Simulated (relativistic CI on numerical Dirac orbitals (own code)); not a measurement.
## Hs XL: computed level list

These numbers are calculated, not measured: Dirac-Coulomb-Breit CI, KLI orbitals optimised for each configuration, a model potential for QED, unscaled Slater integrals (own radial code, finite nucleus).

CI space (outside the closed core [Kr] 4d10 4f14): 5s²5p⁶5d, 5s²5p⁶5f, 5s²5p⁵5d², 5s²5p⁶5g, 5s²5p⁵5d5f, 5s²5p⁶6s, 5s5p⁶5d², 5s²5p⁶6p, 5s²5p⁵5d5g, 5s5p⁶5d5f, 5s²5p⁶6d, 5s²5p⁵5d6s, 5p⁶5d³, 5p⁵5d⁴, 5p⁵5d³5f. Double excitations out of closed p, d and f shells are left out; levels of such configurations are missing from the list, as are those of other unlisted configurations, and high levels can miss mixing partners. These lack a partner that the ground configuration has and come out too high: 5s²5p⁵5d5g, 5s²5p⁵5d6s.

The lowest level is 5s²5p⁶5d ²D3/2, with 100 % of that term; Hund's rules for 5s²5p⁶5d give ²D with J = 3/2, in agreement.

```csv
No.,Configuration,Term,J,E (eV),%,Landé g,jj configuration (%)
1,5s²5p⁶5d,²D,3/2,0.000,100,0.795,5d3/2 (100)
2,5s²5p⁶5d,²D,5/2,33.339,100,1.196,5d5/2 (100)
3,5s²5p⁵5d²,⁴D°,3/2,150.124,38,0.965,5p3/2^3 5d3/2^2 (99)
4,5s²5p⁵5d²,⁴D°,1/2,151.391,81,0.155,5p3/2^3 5d3/2^2 (94)
5,5s²5p⁵5d²,⁴F°,5/2,153.284,34,1.013,5p3/2^3 5d3/2^2 (98)
6,5s²5p⁵5d²,²G°,7/2,154.427,34,1.023,5p3/2^3 5d3/2^2 (100)
7,5s²5p⁵5d²,²P°,3/2,161.081,33,1.330,5p3/2^3 5d3/2^2 (98)
8,5s²5p⁵5d²,⁴D°,5/2,180.988,47,1.294,5p3/2^3 5d3/2 5d5/2 (99)
9,5s²5p⁵5d²,⁴G°,9/2,183.652,69,1.174,5p3/2^3 5d3/2 5d5/2 (100)
10,5s²5p⁵5d²,⁴F°,7/2,184.291,41,1.258,5p3/2^3 5d3/2 5d5/2 (97)
11,5s²5p⁵5d²,⁴D°,3/2,186.057,45,1.098,5p3/2^3 5d3/2 5d5/2 (97)
12,5s²5p⁵5d²,⁴P°,5/2,186.313,36,1.199,5p3/2^3 5d3/2 5d5/2 (98)
13,5s²5p⁵5d²,²H°,11/2,187.288,71,1.139,5p3/2^3 5d3/2 5d5/2 (99)
14,5s²5p⁵5d²,²G°,7/2,187.966,45,1.068,5p3/2^3 5d3/2 5d5/2 (99)
15,5s²5p⁵5d²,²S°,1/2,189.601,34,1.629,5p3/2^3 5d3/2 5d5/2 (99)
16,5s²5p⁵5d²,²F°,7/2,191.728,33,1.142,5p3/2^3 5d3/2 5d5/2 (98)
17,5s²5p⁵5d²,⁴D°,5/2,192.130,45,1.240,5p3/2^3 5d3/2 5d5/2 (99)
18,5s²5p⁵5d²,⁴S°,3/2,193.163,36,1.448,5p3/2^3 5d3/2 5d5/2 (98)
19,5s²5p⁵5d²,²G°,9/2,193.981,64,1.101,5p3/2^3 5d3/2 5d5/2 (99)
20,5s²5p⁵5d²,²F°,5/2,200.902,68,0.873,5p3/2^3 5d3/2 5d5/2 (77)
21,5s²5p⁵5d²,²D°,3/2,205.477,45,0.865,5p3/2^3 5d3/2 5d5/2 (97)
22,5s²5p⁵5d²,²P°,1/2,210.535,75,0.652,5p3/2^3 5d3/2 5d5/2 (92)
23,5s²5p⁵5d²,⁴G°,11/2,216.821,71,1.217,5p3/2^3 5d5/2^2 (99)
24,5s²5p⁵5d²,²D°,5/2,219.076,53,1.212,5p3/2^3 5d5/2^2 (100)
25,5s²5p⁵5d²,²F°,7/2,219.375,44,1.222,5p3/2^3 5d5/2^2 (87)
26,5s²5p⁵5d²,⁴F°,9/2,220.879,49,1.200,5p3/2^3 5d5/2^2 (99)
27,5s²5p⁵5d²,²P°,1/2,224.183,58,1.122,5p3/2^3 5d5/2^2 (98)
28,5s²5p⁵5d²,²F°,7/2,228.593,41,1.186,5p3/2^3 5d5/2^2 (83)
29,5s²5p⁵5d²,²P°,3/2,232.074,57,1.282,5p3/2^3 5d5/2^2 (99)
30,5s²5p⁶5f,²F°,5/2,237.673,63,0.940,5f5/2 (63)
31,5s²5p⁵5d²,²P°,3/2,241.624,54,1.296,5p3/2^3 5d5/2^2 (95)
32,5s²5p⁵5d²,²D°,5/2,244.957,41,1.093,5p3/2^3 5d5/2^2 (79)
33,5s²5p⁶5f,²F°,7/2,247.347,69,1.130,5f7/2 (69)
34,5s²5p⁶6s,²S,1/2,302.140,100,1.998,6s (100)
35,5s²5p⁶6p,²P°,1/2,352.571,98,0.662,6p1/2 (98)
36,5s²5p⁵5d²,⁴G°,5/2,353.526,48,0.756,5p1/2 5p3/2^4 5d3/2^2 (99)
37,5s²5p⁵5d²,²P°,1/2,368.079,52,0.650,5p1/2 5p3/2^4 5d3/2^2 (96)
38,5s²5p⁵5d5f,⁴G,5/2,370.932,87,0.611,5p3/2^3 5d3/2 5f5/2 (98)
39,5s²5p⁵5d²,²D°,3/2,371.501,55,0.792,5p1/2 5p3/2^4 5d3/2^2 (98)
40,5s²5p⁵5d5f,⁴G,7/2,377.005,47,0.893,5p3/2^3 5d3/2 5f5/2 (90)
41,5s²5p⁵5d5f,²I,11/2,377.739,45,0.972,5p3/2^3 5d3/2 5f5/2 (100)
42,5s²5p⁵5d5f,⁴F,3/2,379.652,36,0.836,5p3/2^3 5d3/2 5f5/2 (97)
43,5s²5p⁵5d5f,⁴H,9/2,380.261,33,0.924,5p3/2^3 5d3/2 5f5/2 (99)
44,5s²5p⁵5d5f,⁴D,1/2,380.457,67,0.267,5p3/2^3 5d3/2 5f5/2 (97)
45,5s²5p⁵5d5f,⁴F,5/2,380.881,29,1.036,5p3/2^3 5d3/2 5f5/2 (92)
```

Energies count from the lowest computed level; ° marks odd parity. Filled j subshells are mostly left out of the jj labels.

The mean weight of the leading LS term, summed over parents, in these 45 levels is 55 %, and that of the leading jj configuration (from the same eigenvectors) 95 %, so jj coupling describes them better and the LS labels are nominal.

At this charge energies of transitions that change n are usually good to better than 1 %, and those within a shell (Δn = 0) to a few per cent.

LS names give the leading component of a level, which can be under half, so a name can repeat, a term be missing and a line seem to break the LS rules.

Time and hardware: the calculation behind this needed 2.1 s of wall time on one thread of Arm Neoverse V1. The host was shared with other jobs.
